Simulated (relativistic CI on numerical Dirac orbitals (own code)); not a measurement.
# What each ingredient does to the levels of Mc106+

Base calculation: Dirac-Coulomb-Breit CI, orbitals from a KLI potential per configuration, a model potential for QED, unscaled Slater integrals.

CI space (outside the closed core 1s2): 2s2 2p5, 2s 2p6, 2s2 2p4 3s, 2s2 2p4 3p, 2s2 2p4 3d, 2p6 3s, 2s 2p5 3s, 2p6 3p, 2s2 2p4 4s, 2p6 3d, 2s2 2p4 4p, 2s2 2p3 3s2, 2s 2p5 3p, 2s2 2p4 4d, 2s2 2p4 4f, 2s2 2p3 3s 3p, 2s 2p5 3d, 2s2 2p4 5s, 2s2 2p3 3s 3d, 2s2 2p4 5p, 2s2 2p3 3p2, 2s2 2p4 5d, 2s2 2p4 5f, 2s2 2p4 5g, 2s2 2p3 3p 3d, 2s2 2p3 3d2, 2s 2p4 3s2, 2s 2p5 4s, 2s 2p4 3s 3p, 2s 2p5 4p, 2s 2p5 4d, 2s 2p5 4f, 2s 2p4 3s 3d, 2s 2p4 3p2, 2s 2p4 3p 3d, 2s 2p5 5s. Levels of other configurations are missing.

Variants: (1) Breit term removed. Shifts of the energy above 2s2 2p5 2P°_3/2, in eV, for the lowest level and the first level of each name with at least 55 % of one term (blank where a level changes its place among those of its configuration and J or its character, or is not in the variant):

| Level | Base | Δ(1) |
| --- | --- | --- |
| 2s2 2p5 2P°_3/2 | 0.0 | 0.0 |
| 2s2 2p5 2P°_1/2 | 12863.6 | +139.8 |
| 2s 2p6 2S_1/2 | 13740.9 | +33.2 |
| 2s2 2p4 3s 4P_5/2 | 19202.4 | +62.8 |
| 2s2 2p4 3s 2P_3/2 | 19225.5 | +60.8 |
| 2s2 2p4 3s 2S_1/2 | 19336.2 | +25.7 |
| 2s2 2p4 3p 2P°_1/2 | 19580.6 | -1.0 |
| 2s2 2p4 3p 4D°_7/2 | 23148.3 | +76.4 |
| 2s2 2p4 3d 2D_3/2 | 23530.0 | +39.8 |
| 2s2 2p4 3d 4F_9/2 | 24062.8 | +92.9 |
| 2s2 2p4 3d 2P_1/2 | 24091.7 | +81.9 |
| 2s2 2p4 4s 4P_5/2 | 29794.6 | +79.8 |
| 2s2 2p4 4s 2P_3/2 | 29802.0 | +78.8 |
| 2s2 2p4 4s 2S_1/2 | 29923.6 | +42.5 |

At this charge energies of transitions that change n are usually good to better than 1 %, and those within a shell (Δn = 0) to a few per cent.

Ionisation energy from the two ground configurations alone: base 41785.1 eV; Breit term removed 41881.3 eV.

LS names give the leading component of a level, which can be under half, so a name can repeat, a term be missing and a line seem to break the LS rules.

Of two timed runs behind this, the shorter needed 1.2 s of wall time and the longer 3.2 s, on one thread (processor not recorded).
